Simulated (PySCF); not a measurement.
## Ionisation energy along the 35-electron series

Calculated with PySCF 2.14 and a two-component X2C-1e Hamiltonian (Gaussian nucleus, no Breit or QED terms), each ion in its own even-tempered basis scaled to its charge; GMP2 freezes [Ne] and drops the highest virtual spinors. Values in eV. NIST values: (m) measured, (s) semi-empirical, (t) theoretical.

```tsv
ion	configuration	GHF (screened spin-orbit)	GMP2 (screened spin-orbit)	NIST
Rf(69+)	[Ar] 3d10 4s2 4p5	5199.8	5201.3	5210 ± 50 (t)
Db(70+)	[Ar] 3d10 4s2 4p5	5341.8	5343.3	5350 ± 60 (t)
Sg(71+)	[Ar] 3d10 4s2 4p5	5482.7	5484.2	5490 ± 60 (t)
```

Between Z = 104 and Z = 106 the GMP2 (screened spin-orbit) value grows as Z to the power 2.78.
